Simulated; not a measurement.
`B[S][AlH2]` + `CNBN` → `BNBNC` + `[AlH2][SH]`  (ligand exchange at a B–S bond)

Computed with an electronic-structure code on PBE0-D4/def2-TZVP structures; ΔE is electronic, products minus reactants. CBS: MP2 limit from def2 TZ/QZ plus the TZ coupled-cluster correction, frozen cores. This one scheme is used for every species. Functionals use def2-TZVPP. One conformer a species, not always the lowest.

```
             level  ΔE (kJ/mol)
           PBE0-D4        -35.9
               PBE        -34.9
           LC-ωPBE        -35.3
CCSD(T)/def2-TZVPP        -41.8
```

(1) What does CCSD(T)/CBS give? (Best estimate.)

(2) What do rigid-rotor, harmonic-oscillator terms from PBE0-D4/def2-TZVP frequencies (298.15 K, 1 bar) make of the CCSD(T)/CBS value? (Estimate.)

Largest T1 diagnostic among the species: 0.014.

Results:

(1) The calculation gave: -39.8 kJ/mol. The listed levels differ from it by 3.9, 4.9, 4.5, -2.0 kJ/mol.

(2) Computed: ΔZPE = -0.9 kJ/mol, ΔH = -42.3 kJ/mol, ΔS = -14 J/(mol·K), ΔG = -38.1 kJ/mol.

Leaving LDA and LC-ωPBE aside and taking each functional with its dispersion term where it has one, the values, not all of them listed here, spread over 9.5 kJ/mol, from CAM-B3LYP-D4 to PBE-QIDH. LDA lies −7.8 kJ/mol from PBE without D4. At CCSD(T), def2-SVP lies −10.7 kJ/mol from the extrapolated value and def2-TZVPP −2.0 kJ/mol.

CCSD(T)/CBS has its own doubt, a few kJ/mol and more with outer-core shells, so smaller differences from it don't rank the levels.

Wall times of runs on species here (5 to 13 atoms): CCSD(T)/def2-SVP single point (4 runs), 0.5 to 4.6 s each; LC-wPBE/def2-TZVPP single point (3 runs), 1.5 to 3.1 s each; PBE0-D4/def2-TZVP relaxation (4 runs), 9 to 24 s each; PBE0-D4/def2-TZVP vibrational analysis (4 runs), 32 s to 2.6 min each. They ran on 2 to 4 threads of Arm Neoverse V1 or Intel Xeon 6975P-C (where recorded). Some hosts were shared, and the program was a development build.
